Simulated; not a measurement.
`C#C[SiH2]P` + H₂S → `C#C[SiH2]S` + PH₃  (cleavage of the Si–P bond)

Program: an electronic-structure code. Geometries: PBE0-D4/def2-TZVP. ΔE: electronic, gas phase. CCSD(T)/CBS adds triple-zeta CCSD(T) − MP2 to the extrapolated MP2 energy (def2 sets, frozen cores). This one scheme is used for every species. DFT in def2-TZVPP. One conformer a species, not always the lowest.

| species | r2SCAN energy (Eh) |
| --- | --- |
| `C#C[SiH2]P` | -709.94847 |
| H₂S | -399.37417 |
| `C#C[SiH2]S` | -766.21477 |
| PH₃ | -343.12064 |

Work out ΔE.

ΔE = (-766.21477) + (-343.12064) − (-709.94847) − (-399.37417) = -0.01277 Eh = -0.35 eV. CCSD(T)/CBS gives -0.36 eV.

Largest T1 diagnostic among the species: 0.014.

From BLYP to BHLYP (50 % exact exchange), in def2-TZVPP and without D4, ΔE moves by −0.04 eV. Leaving LDA and LC-ωPBE aside and taking each functional with its dispersion term where it has one, the values, not all of them listed here, spread over 0.09 eV, from BHLYP-D4 to PBE-D4. In def2-TZVPP, CCSD(T) changes the Hartree–Fock value by +0.09 eV (the triples alone add +0.01 eV) and MP2 changes it by +0.05 eV.

Wall-clock times of runs on species here (3 to 9 atoms): PBE-D4/def2-TZVPP single point (4 runs), 0.2 to 3.5 s each; PBE0-D4/def2-TZVP vibrational analysis (4 runs), 2.9 s to 2.7 min each. They ran on 2 threads of Arm Neoverse V1 (where recorded). Some hosts were shared, so the times are rough. The program was a development build.
